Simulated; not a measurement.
Reactions of BClF₂H₂OSi (`OB[Si](F)(F)Cl`).

Computed with an electronic-structure code on PBE0-D4/def2-TZVP structures; ΔE is electronic, products minus reactants. CBS: MP2 limit from def2 TZ/QZ plus the TZ coupled-cluster correction, frozen cores. This one scheme is used for every species, atoms too. Functionals use def2-TZVPP. B3LYP here is the variant with VWN-RPA as its local correlation; programs differ in this. Open shells (•) are unrestricted, without spin–orbit coupling. Spin–orbit coupling would lower the free atoms: a little for B, Cl, F, O, Si. Bonds to Br are less sure, by a few kJ/mol each and by 10 to 20 or more in all where they break to atoms, as the def2 sets lack core-valence functions. Scalar relativity is left out up to krypton. Each species was taken in one conformer, which may not be the lowest.

```tsv
reaction	CCSD/CBS(def2) (kcal/mol)	ωB97X-V (kcal/mol)	B3LYP-D4 (kcal/mol)	CCSD(T)/CBS(def2) (kcal/mol)
`OB[Si](F)(F)Cl` + HBr → `F[Si](F)(Cl)Br` + `BO`	-25.7	-24.3	-23.8	-25.6
`OB[Si](F)(F)Cl` + H₂ → `F[SiH](F)Cl` + `BO`	-11.1	-9.5	-8.9	-10.0
`OB[Si](F)(F)Cl` → B• + Cl• + 2 F• + 2 H• + O• + Si•	767.3	780.3	772.5	780.3
`OB[Si](F)(F)Cl` → `F[Si]F` + `OBCl`	30.4	32.1	28.5	30.3
`OB[Si](F)(F)Cl` + `[NH2][AlH2]` → `OB[NH][AlH2]` + `F[SiH](F)Cl`	-30.4	-29.1	-29.1	-30.3
`OB[Si](F)(F)Cl` + NH₃ → `N[Si](F)(F)Cl` + `BO`	-22.9	-21.7	-21.3	-22.3
`OB[Si](F)(F)Cl` + `O[SiH](F)[SiH](Cl)Cl` → `F[Si](F)(Cl)[SiH](Cl)Cl` + `OB[SiH](O)F`	2.8	3.0	3.0	2.8
`OB[Si](F)(F)Cl` → `F[Si]Cl` + `OBF`	29.5	31.2	26.4	29.5
`OB[Si](F)(F)Cl` + `N#C[CH2][AlH2]` → `OB[CH2][AlH2]` + `N#C[Si](F)(F)Cl`	-18.1	-15.6	-15.3	-18.2
`OB[Si](F)(F)Cl` + `C=[CH][AlH2]` → `C=[C]([AlH2])BO` + `F[SiH](F)Cl`	-9.3	-8.3	-8.1	-9.5
```

Largest T1 diagnostic: 0.015, for `F[Si]F`.

Wall-clock times of runs on species here (2 to 11 atoms): PBE0-D4/def2-TZVPP single point (22 runs), 0.05 to 8.5 s each on 2 to 4 threads, plus one NVIDIA H100 GPU for one of the runs; PBE0-D4/def2-TZVP vibrational analysis (19 runs), 0.15 s to 2.6 min each on 2 to 4 threads. They ran on various AMD EPYC and Arm Neoverse processors (where recorded). Some hosts and some GPUs were shared, so the times are rough. The program was a development build.
